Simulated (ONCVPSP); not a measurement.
**LDA (Perdew-Zunger) ONCV dataset for lanthanum (La), scalar-relativistic all-electron reference.**

The input file (ONCVPSP 4.0.1):

```
# ATOM AND REFERENCE CONFIGURATION
# atsym  z   nc   nv     iexc    psfile
  La 57.00    8    5        3      upf
#
#   n    l    f
    1    0    2.00
    2    0    2.00
    2    1    6.00
    3    0    2.00
    3    1    6.00
    3    2   10.00
    4    0    2.00
    4    1    6.00
    4    2   10.00
    5    0    2.00
    5    1    6.00
    5    2    1.00
    6    0    2.00
#
# PSEUDOPOTENTIAL AND OPTIMIZATION
# lmax
    3
#
#   l,   rc,      ep,       ncon, nbas, qcut
    0    2.05    0.00    4    7    6.50
    1    2.30    0.00    3    8    5.60
    2    1.50    0.00    5    9    8.80
    3    2.20    0.05    4    7    5.70
#
# LOCAL POTENTIAL
# lloc, lpopt,  rc(5),   dvloc0
    4    5    1.10    6.00
#
# VANDERBILT-KLEINMAN-BYLANDER PROJECTORs
# l, nproj, debl
    0    3    2.00
    1    2    3.50
    2    2    0.50
    3    3    1.70
#
# MODEL CORE CHARGE
# icmod, fcfact, rcfact
    0    0.00    0.00
#
# LOG DERIVATIVE ANALYSIS
# epsh1, epsh2, depsh
   -5.00    5.00    0.04
#
# OUTPUT GRID
# rlmax, drl
    6.00    0.01
#
# TEST CONFIGURATIONS
# ncnf
    4
# nvcnf
#   n    l    f
    5
    4    2   10.00
    5    0    2.00
    5    1    6.00
    5    2    1.00
    6    0    1.00
#
    5
    4    2   10.00
    5    0    2.00
    5    1    6.00
    5    2    1.00
    6    0    0.00
#
    5
    4    2   10.00
    5    0    2.00
    5    1    6.00
    5    2    0.00
    6    0    0.00
#
    5
    4    2    9.00
    5    0    2.00
    5    1    6.00
    5    2    1.00
    6    0    2.00
#
```

Command:

```bash
oncvpsp.x < La.dat > La.out
```

Output (shortened: citation, most of the input echo, consistency checks and plot data are left out):

```
ONCVPSP  (Optimized Norm-Conservinng Vanderbilt PSeudopotential)
scalar-relativistic version 4.0.1

#   n    l    f        energy (Ha)
    1    0    2.00    -1.4226473E+03
    2    0    2.00    -2.2651182E+02
    2    1    6.00    -2.0311608E+02
    3    0    2.00    -4.8431703E+01
    3    1    6.00    -4.0960185E+01
    3    2   10.00    -3.0196700E+01
    4    0    2.00    -9.7672341E+00
    4    1    6.00    -7.3353001E+00
    4    2   10.00    -3.8155741E+00
    5    0    2.00    -1.4356203E+00
    5    1    6.00    -8.2594273E-01
    5    2    1.00    -1.1788758E-01
    6    0    2.00    -1.4030106E-01

Reference configufation results
  iterations    25
  all-electron total energy (Ha)   -8.48687403D+03

Begin loop to  construct optimized pseudo wave functions
and semi-local pseudopoentials for all angular momenta

   Wellstate for l =  0  n =  7
     eigenvalue =   1.8597
     asymptotic potential =   2.3597
     half-point radius =  3.5159

Calculating optimized projector #   1

 for l=   0

    Fraction of norm inside rc  0.843310
    Optimizing pswf for qcut=   6.50 a_B^-1,  ecut=  21.11 Ha
    Residual kinetic energy error=  2.79D-07 Ha
 ERROR pspot:  first pseudo wave function has node,          program will stop
 ERROR pspot: try changing psp parameters for this l
```

The run stopped because the optimised pseudo-wave of the first projector has a node, so the radial equation cannot be inverted for a potential.

The run took about 0.26 s on one core of a shared server CPU.
